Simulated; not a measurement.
Reactions of `[CH3][Al]([OH])[SH]`.

Program: an electronic-structure code. Geometries: PBE0-D4/def2-TZVP. ΔE: electronic, gas phase. CCSD(T)/CBS adds triple-zeta CCSD(T) − MP2 to the extrapolated MP2 energy (def2 sets, frozen cores). This one scheme is used for every species. For Ga, Se outer-core shells are correlated without core-valence functions, which leaves a few kJ/mol of doubt a bond. Scalar relativity is left out up to krypton. One conformer a species, not always the lowest. Close contacts that the SMILES don't draw, and that count in the energies: Ga···O 2.10 Å in `[CH3][Al]([OH])[Se][GaH2]`.

(1) Order these by ΔE at CCSD(T)/CBS, lowest first. (Best estimate.)
A. `[CH3][Al]([OH])[SH]` + HCl → `[OH][Al]([SH])[Cl]` + CH₄
B. `[CH3][Al]([OH])[SH]` + H₂O → `[CH3][Al]([OH])[OH]` + H₂S
C. `[CH3][Al]([OH])[SH]` + `OB([SiH3])Cl` → `COB([SiH3])Cl` + `[OH][AlH][SH]`
D. `[CH3][Al]([OH])[SH]` + CH₃OH → `C[O][Al]([OH])[SH]` + CH₄
E. `[CH3][Al]([OH])[SH]` + `CC` → `C[CH2][Al]([OH])[SH]` + CH₄
F. `[CH3][Al]([OH])[SH]` + `CNB(F)F` → `CN(C)B(F)F` + `[OH][AlH][SH]`
G. `[CH3][Al]([OH])[SH]` + `F[SiH3]` → `[CH3][Al]([OH])[SiH2]F` + H₂S
H. `[CH3][Al]([OH])[SH]` + `[GaH2][SeH]` → `[CH3][Al]([OH])[Se][GaH2]` + H₂S

Largest T1 diagnostic: 0.013, for `COB([SiH3])Cl`.

Results:

(1) A (-39.0 kcal/mol), D (-30.4 kcal/mol), H (-10.5 kcal/mol), B (-4.5 kcal/mol), E (+2.3 kcal/mol), F (+17.5 kcal/mol), C (+24.0 kcal/mol), G (+30.3 kcal/mol).

Wall-clock times of runs on species here (2 to 12 atoms): PBE0-D4/def2-TZVP relaxation (20 runs), 0.6 s to 2.1 min each on 2 to 4 threads, plus one NVIDIA H100 GPU for 2 of the runs; PBE0-D4/def2-TZVP vibrational analysis (19 runs), 0.8 s to 3.2 min each on 2 to 4 threads, plus one NVIDIA H100 GPU for 2 of the runs. They ran on various AMD EPYC and Arm Neoverse processors (where recorded). Some hosts and some GPUs were shared, and the program was a development build.
